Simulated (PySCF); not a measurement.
PySCF input for difluoro(silyl)silane (F2H4Si2), SMILES F[SiH](F)[SiH3], M06-2X/def2-TZVP. The structure is a stationary point at TPSSh-D3(BJ)/def2-SVP.

```python
import numpy as np
from pyscf import gto, scf, dft, lo
from pyscf.data import radii
from pyscf.prop.polarizability import rks as pol

mol = gto.M(
    atom='''
    Si   -1.73777175    0.07091160   -0.00000000
    Si    0.56075197   -0.38054675    0.00000000
    F     1.23337196    0.31392836   -1.30640729
    F     1.23337196    0.31392836    1.30640729
    H    -1.95167828    1.54301085    0.00000000
    H    -2.36134986   -0.52458277   -1.21369218
    H    -2.36134987   -0.52458276    1.21369218
    H     0.95195964   -1.80966371    0.00000000
    ''',
    basis='def2-TZVP',
    charge=0,
    spin=0,
    symmetry=True,
    max_memory=1600,
    verbose=4,
)
mf = dft.RKS(mol, xc='m06-2x').density_fit(auxbasis='def2-universal-jkfit')
mf.grids.level = 4
mf.conv_tol = 1e-10
mf.max_cycle = 100
mf.kernel()
mf.analyze()

# [left out here: the lines that compute and print the populations, bond orders and multipoles]
```

Log of the run:

```
PySCF version 2.14.0

[INPUT] verbose = 4
[INPUT] num. atoms = 8
[INPUT] num. electrons = 50
[INPUT] charge = 0
[INPUT] spin (= nelec alpha-beta = 2S) = 0
[INPUT] symmetry True subgroup None
[INPUT] Mole.unit = angstrom
[INPUT] Symbol           X                Y                Z      unit          X                Y                Z       unit  Magmom
[INPUT]  1 Si    -1.737771750000   0.070911600000   0.000000000000 AA   -3.283912674506   0.134003503055   0.000000000000 Bohr   0.0
[INPUT]  2 Si     0.560751970000  -0.380546750000   0.000000000000 AA    1.059667647110  -0.719129135093   0.000000000000 Bohr   0.0
[INPUT]  3 F      1.233371960000   0.313928360000  -1.306407290000 AA    2.330735214118   0.593238623134  -2.468751985235 Bohr   0.0
[INPUT]  4 F      1.233371960000   0.313928360000   1.306407290000 AA    2.330735214118   0.593238623134   2.468751985235 Bohr   0.0
[INPUT]  5 H     -1.951678280000   1.543010850000   0.000000000000 AA   -3.688137432462   2.915867913732   0.000000000000 Bohr   0.0
[INPUT]  6 H     -2.361349860000  -0.524582770000  -1.213692180000 AA   -4.462304519680  -0.991317764966  -2.293545819726 Bohr   0.0
[INPUT]  7 H     -2.361349870000  -0.524582760000   1.213692180000 AA   -4.462304538577  -0.991317746068   2.293545819726 Bohr   0.0
[INPUT]  8 H      0.951959640000  -1.809663710000   0.000000000000 AA    1.798943001240  -3.419768789464   0.000000000000 Bohr   0.0

nuclear repulsion = 225.082063018718
point group symmetry = Cs
symmetry origin: [-3.77945333e-10 -3.77945195e-10  0.00000000e+00]
symmetry axis x: [ 1.00000000e+00 -5.31492231e-10 -2.15720158e-10]
symmetry axis y: [-5.31492231e-10 -1.00000000e+00  5.14520942e-10]
symmetry axis z: [2.15720158e-10 5.14521050e-10 1.00000000e+00]
num. orbitals of irrep A' = 97
num. orbitals of irrep A" = 63
number of shells = 64
number of NR pGTOs = 250
number of NR cGTOs = 160
basis = def2-TZVP
ecp = {}


[settings echo left out]
init E= -781.106245161737
HOMO (A') = -0.306320545427084  LUMO (A") = -0.0271089089004874  gap/eV = 7.59774
cycle= 1 E= -781.115477058275  delta_E= -0.00923  |g|= 0.651  |ddm|=  2.1
HOMO (A') = -0.372041709118898  LUMO (A') = -0.013362534779044  gap/eV = 9.76016
cycle= 2 E= -781.092830737757  delta_E= 0.0226  |g|= 0.834  |ddm|= 0.656
HOMO (A') = -0.365542199419007  LUMO (A') = 0.00660941874801045  gap/eV = 10.12676
cycle= 3 E= -781.191293646301  delta_E= -0.0985  |g|= 0.032  |ddm|= 0.339
HOMO (A') = -0.357790590826808  LUMO (A') = 0.013787416758148  gap/eV = 10.11115
cycle= 4 E= -781.191555892715  delta_E= -0.000262  |g|= 0.0118  |ddm|= 0.0458
HOMO (A') = -0.36015554932234  LUMO (A') = 0.0126639356515683  gap/eV = 10.14493
cycle= 5 E= -781.1915885095  delta_E= -3.26e-05  |g|= 0.00186  |ddm|= 0.0115
HOMO (A') = -0.360058335292189  LUMO (A') = 0.0127438193991227  gap/eV = 10.14446
cycle= 6 E= -781.191589481851  delta_E= -9.72e-07  |g|= 0.000382  |ddm|= 0.00168
HOMO (A') = -0.360114217314097  LUMO (A') = 0.0127131809870605  gap/eV = 10.14515
cycle= 7 E= -781.191589541498  delta_E= -5.96e-08  |g|= 8.99e-05  |ddm|= 0.000441
HOMO (A') = -0.360110193056203  LUMO (A') = 0.0127187610382567  gap/eV = 10.14519
cycle= 8 E= -781.191589544407  delta_E= -2.91e-09  |g|= 2.03e-05  |ddm|= 0.000109
HOMO (A') = -0.360108869973841  LUMO (A') = 0.0127197920836956  gap/eV = 10.14518
cycle= 9 E= -781.191589544526  delta_E= -1.18e-10  |g|= 3.92e-06  |ddm|= 2.22e-05
HOMO (A') = -0.360109112789118  LUMO (A') = 0.0127195756198531  gap/eV = 10.14519
cycle= 10 E= -781.191589544532  delta_E= -6.03e-12  |g|= 8.21e-07  |ddm|= 6.94e-06
HOMO (A') = -0.36010891981578  LUMO (A') = 0.0127196967236211  gap/eV = 10.14518
Extra cycle  E= -781.191589544531  delta_E= 1.02e-12  |g|= 4.73e-07  |ddm|= 1.3e-06
converged SCF energy = -781.191589544531
**** SCF Summaries ****
Total Energy =                        -781.191589544530757
Nuclear Repulsion Energy =             225.082063018717548
One-electron Energy =                -1532.434393021489313
Two-electron Energy =                  526.160740458240980
Two-electron Coulomb Energy =          590.413755328714956
DFT Exchange-Correlation Energy =      -64.253014870473947
HOMO-LUMO gap [eV] =                    10.145183403956196
Wave-function symmetry = A'
occupancy for each irrep:     A'   A"
                              17    8
**** MO energy ****
MO #1 (A' #1), energy= -67.0863085678248 occ= 2
MO #2 (A' #2), energy= -67.0162690331841 occ= 2
MO #3 (A" #1), energy= -25.2446290420673 occ= 2
MO #4 (A' #3), energy= -25.2446239699276 occ= 2
MO #5 (A' #4), energy= -5.61743360493807 occ= 2
MO #6 (A' #5), energy= -5.5590222021957 occ= 2
MO #7 (A" #2), energy= -3.92951997464432 occ= 2
MO #8 (A' #6), energy= -3.92842021980066 occ= 2
MO #9 (A' #7), energy= -3.92692413872 occ= 2
MO #10 (A' #8), energy= -3.86929074250104 occ= 2
MO #11 (A" #3), energy= -3.86889949636116 occ= 2
MO #12 (A' #9), energy= -3.86884515682377 occ= 2
MO #13 (A' #10), energy= -1.34289954787535 occ= 2
[...]
MO #143 (A' #87), energy= 6.95591440338094 occ= 0
MO #144 (A' #88), energy= 6.97667953526769 occ= 0
MO #145 (A' #89), energy= 7.08997341242133 occ= 0
MO #146 (A" #57), energy= 7.27393401905602 occ= 0
MO #147 (A" #58), energy= 8.29480900020185 occ= 0
MO #148 (A" #59), energy= 8.30874078654183 occ= 0
MO #149 (A' #90), energy= 8.33171206416129 occ= 0
MO #150 (A' #91), energy= 8.36497875845048 occ= 0
MO #151 (A' #92), energy= 8.55860208678175 occ= 0
MO #152 (A" #60), energy= 8.5705479178258 occ= 0
MO #153 (A" #61), energy= 8.58077200855224 occ= 0
MO #154 (A' #93), energy= 8.61554264652861 occ= 0
MO #155 (A' #94), energy= 8.64484778421011 occ= 0
MO #156 (A" #62), energy= 8.8364426061633 occ= 0
MO #157 (A' #95), energy= 10.6602204694571 occ= 0
MO #158 (A' #96), energy= 11.1986647907476 occ= 0
MO #159 (A' #97), energy= 57.0649309623971 occ= 0
MO #160 (A" #63), energy= 57.0843118651273 occ= 0
 ** Mulliken pop on meta-lowdin orthogonal AOs  **
 ** Mulliken pop  **
pop of  0 Si 1s           1.99999
pop of  0 Si 2s           1.99969
pop of  0 Si 3s           1.11135
pop of  0 Si 4s           0.00303
pop of  0 Si 5s           0.00027
pop of  0 Si 2px          1.99993
pop of  0 Si 2py          1.99994
pop of  0 Si 2pz          1.99994
pop of  0 Si 3px          0.90090
pop of  0 Si 3py          0.86365
pop of  0 Si 3pz          0.85376
pop of  0 Si 4px          0.01007
pop of  0 Si 4py          0.00927
pop of  0 Si 4pz          0.00944
pop of  0 Si 5px          0.00031
pop of  0 Si 5py          0.00024
pop of  0 Si 5pz          0.00025
pop of  0 Si 6px          0.00001
pop of  0 Si 6py          0.00002
pop of  0 Si 6pz          0.00002
pop of  0 Si 3dxy         0.00262
pop of  0 Si 3dyz         0.00658
pop of  0 Si 3dz^2        0.00941
pop of  0 Si 3dxz         0.00306
pop of  0 Si 3dx2-y2      0.01187
pop of  0 Si 4dxy         0.00112
pop of  0 Si 4dyz         0.00059
pop of  0 Si 4dz^2        0.00103
pop of  0 Si 4dxz         0.00194
pop of  0 Si 4dx2-y2      0.00141
pop of  0 Si 4f-3         0.00085
pop of  0 Si 4f-2         0.00009
pop of  0 Si 4f-1         0.00050
pop of  0 Si 4f+0         0.00011
pop of  0 Si 4f+1         0.00108
pop of  0 Si 4f+2         0.00016
pop of  0 Si 4f+3         0.00061
pop of  1 Si 1s           1.99999
pop of  1 Si 2s           1.99968
pop of  1 Si 3s           0.96819
pop of  1 Si 4s           0.00746
pop of  1 Si 5s           0.00045
pop of  1 Si 2px          1.99993
pop of  1 Si 2py          1.99994
pop of  1 Si 2pz          1.99993
pop of  1 Si 3px          0.71972
pop of  1 Si 3py          0.67290
pop of  1 Si 3pz          0.34291
pop of  1 Si 4px          0.01516
pop of  1 Si 4py          0.01400
pop of  1 Si 4pz          0.01259
pop of  1 Si 5px          0.00068
pop of  1 Si 5py          0.00083
pop of  1 Si 5pz          0.00243
pop of  1 Si 6px          0.00003
pop of  1 Si 6py          0.00005
pop of  1 Si 6pz          0.00012
pop of  1 Si 3dxy         0.00514
pop of  1 Si 3dyz         0.01098
pop of  1 Si 3dz^2        0.02005
pop of  1 Si 3dxz         0.00875
pop of  1 Si 3dx2-y2      0.02255
pop of  1 Si 4dxy         0.00217
pop of  1 Si 4dyz         0.00261
pop of  1 Si 4dz^2        0.00389
pop of  1 Si 4dxz         0.00373
pop of  1 Si 4dx2-y2      0.00266
pop of  1 Si 4f-3         0.00084
pop of  1 Si 4f-2         0.00037
pop of  1 Si 4f-1         0.00072
pop of  1 Si 4f+0         0.00206
pop of  1 Si 4f+1         0.00089
pop of  1 Si 4f+2         0.00124
pop of  1 Si 4f+3         0.00063
pop of  2 F 1s            1.99999
pop of  2 F 2s            1.84366
pop of  2 F 3s            0.00187
pop of  2 F 4s            0.00040
pop of  2 F 5s            0.00005
pop of  2 F 2px           1.90874
pop of  2 F 2py           1.90601
pop of  2 F 2pz           1.83424
pop of  2 F 3px           0.00305
pop of  2 F 3py           0.00238
pop of  2 F 3pz           0.00079
pop of  2 F 4px           0.00056
pop of  2 F 4py           0.00061
pop of  2 F 4pz           0.00127
pop of  2 F 3dxy          0.00095
pop of  2 F 3dyz          0.00230
pop of  2 F 3dz^2         0.00235
pop of  2 F 3dxz          0.00226
pop of  2 F 3dx2-y2       0.00070
pop of  2 F 4dxy          0.00016
pop of  2 F 4dyz          0.00038
pop of  2 F 4dz^2         0.00036
pop of  2 F 4dxz          0.00038
pop of  2 F 4dx2-y2       0.00011
pop of  2 F 4f-3          0.00001
pop of  2 F 4f-2          0.00007
pop of  2 F 4f-1          0.00007
pop of  2 F 4f+0          0.00005
pop of  2 F 4f+1          0.00007
pop of  2 F 4f+2          0.00004
pop of  2 F 4f+3          0.00001
pop of  3 F 1s            1.99999
pop of  3 F 2s            1.84366
pop of  3 F 3s            0.00187
pop of  3 F 4s            0.00040
pop of  3 F 5s            0.00005
pop of  3 F 2px           1.90874
pop of  3 F 2py           1.90601
pop of  3 F 2pz           1.83424
pop of  3 F 3px           0.00305
pop of  3 F 3py           0.00238
pop of  3 F 3pz           0.00079
pop of  3 F 4px           0.00056
pop of  3 F 4py           0.00061
pop of  3 F 4pz           0.00127
pop of  3 F 3dxy          0.00095
pop of  3 F 3dyz          0.00230
pop of  3 F 3dz^2         0.00235
pop of  3 F 3dxz          0.00226
pop of  3 F 3dx2-y2       0.00070
pop of  3 F 4dxy          0.00016
pop of  3 F 4dyz          0.00038
pop of  3 F 4dz^2         0.00036
pop of  3 F 4dxz          0.00038
pop of  3 F 4dx2-y2       0.00011
pop of  3 F 4f-3          0.00001
pop of  3 F 4f-2          0.00007
pop of  3 F 4f-1          0.00007
pop of  3 F 4f+0          0.00005
pop of  3 F 4f+1          0.00007
pop of  3 F 4f+2          0.00004
pop of  3 F 4f+3          0.00001
pop of  4 H 1s            1.05551
pop of  4 H 2s            0.00361
pop of  4 H 3s            0.00043
pop of  4 H 2px           0.00014
pop of  4 H 2py           0.00387
pop of  4 H 2pz           0.00006
pop of  5 H 1s            1.06124
pop of  5 H 2s            0.00328
pop of  5 H 3s            0.00052
pop of  5 H 2px           0.00081
pop of  5 H 2py           0.00065
pop of  5 H 2pz           0.00267
pop of  6 H 1s            1.06124
pop of  6 H 2s            0.00328
pop of  6 H 3s            0.00052
pop of  6 H 2px           0.00081
pop of  6 H 2py           0.00065
pop of  6 H 2pz           0.00267
pop of  7 H 1s            1.10736
pop of  7 H 2s            0.00448
pop of  7 H 3s            0.00105
pop of  7 H 2px           0.00073
pop of  7 H 2py           0.00512
pop of  7 H 2pz           0.00020
 [note: PySCF takes these on meta-Lowdin orbitals]
 ** Mulliken atomic charges  **
charge of    0Si =      0.19489
charge of    1Si =      1.15373
charge of    2F =     -0.51387
charge of    3F =     -0.51387
charge of    4H =     -0.06361
charge of    5H =     -0.06916
charge of    6H =     -0.06916
charge of    7H =     -0.11893
Dipole moment(X, Y, Z, Debye): -1.66036, -1.13592,  0.00000
Mulliken charges [ 0.0049  0.6991 -0.3359 -0.3359  0.0035 -0.0041 -0.0041 -0.0275] spin [0. 0. 0. 0. 0. 0. 0. 0.]
lowdin charges [ 0.1366  0.0232 -0.0196 -0.0196 -0.024  -0.0263 -0.0263 -0.044 ] spin [0. 0. 0. 0. 0. 0. 0. 0.]
meta_lowdin charges [ 0.1949  1.1537 -0.5139 -0.5139 -0.0636 -0.0692 -0.0692 -0.1189] spin [0. 0. 0. 0. 0. 0. 0. 0.]
IAO charges [ 0.2785  1.2778 -0.5505 -0.5505 -0.0936 -0.1006 -0.1006 -0.1605] spin [0. 0. 0. 0. 0. 0. 0. 0.]
bond order Si1-Si2: Mayer 0.946, Wiberg (Lowdin) 1.117
bond order Si2-F3: Mayer 1.055, Wiberg (Lowdin) 1.690
bond order Si2-F4: Mayer 1.055, Wiberg (Lowdin) 1.690
bond order Si1-H5: Mayer 0.953, Wiberg (Lowdin) 0.960
bond order Si1-H6: Mayer 0.951, Wiberg (Lowdin) 0.961
bond order Si1-H7: Mayer 0.951, Wiberg (Lowdin) 0.961
bond order Si2-H8: Mayer 0.940, Wiberg (Lowdin) 0.939
dipole / D [-1.6604 -1.1359  0.    ] traceless quadrupole (Buckingham) / D A [[-0.1156 -1.988   0.    ]
 [-1.988   2.9404 -0.    ]
 [ 0.     -0.     -2.8248]]
ESP charges [-0.0362  0.6454 -0.2735 -0.2735  0.0196 -0.0017 -0.0017 -0.0783]
Isotropic polarizability 51.7436108527
Polarizability anisotropy 11.2353421889
```

The run converged. The polarizability is in bohr³. The anisotropy that PySCF prints uses only the diagonal elements in the input frame; it leaves out the xy element (-3.75 bohr³), so it is smaller than the rotationally invariant anisotropy.

Cost: roughly 3 core-minutes.
